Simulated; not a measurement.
The numbers below are computed, except where a source is named.
Species: Os75+. Configuration: 1s0.75 2p0.25 (fractional occupations, a model configuration). Code: a radial shooting solver on a logarithmic mesh with Libxc functionals. Model: scalar-relativistic Kohn-Sham, exchange-only LDA, spin-polarised, spherical densities, finite nucleus; open shells are filled with parallel spins first (spin-orbit coupling, left out, can overturn this in heavy ions); Fermi nuclear charge, rms radius 5.4126 fm.

Unscreened Slater integrals over Kohn-Sham orbitals (eV). They are taken over the spin-up orbitals.

integral,value
"F0(2p,2p)",398.29
"F2(2p,2p)",189.54
"F0(2p,1s)",539.24
"G1(2p,1s)",110.65
"F0(1s,1s)",1475.0

Derived for the open shells (J is the average intra-shell exchange parameter used in DFT+U). 2p: J = F2/5 = 37.91 eV.

The run behind this took 0.04 s of wall time on one thread (processor not recorded).
